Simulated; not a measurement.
Q: The mean radii <r> (bohr) of the occupied orbitals of an atom or ion are listed with their occupations. Method: scalar-relativistic Kohn-Sham, PBE, spin-unpolarised, spherical densities, point nucleus; computed with a radial shooting solver on a logarithmic mesh with Libxc functionals.

| orbital | occ. | <r> |
|---|---|---|
| 1s | 2 | 0.01298 |
| 2s | 2 | 0.05413 |
| 2p | 6 | 0.05081 |
| 3s | 2 | 0.1333 |
| 3p | 6 | 0.1358 |

Name the element and its charge.

A: Z = 95, americium, charge +77: Am77+ in [Ar]. The 1s radius gives Z: for a bare nucleus <r> = (2 gamma + 1)/(2Z) with gamma = sqrt(1 - (Z/c)^2), 0.01285 bohr for Z = 95, and screening makes it slightly larger (0.01298 here). The occupations add up to 18, and the charge is Z minus that.

Time and hardware: the run behind this took 0.11 s of wall time on one thread (processor not recorded).
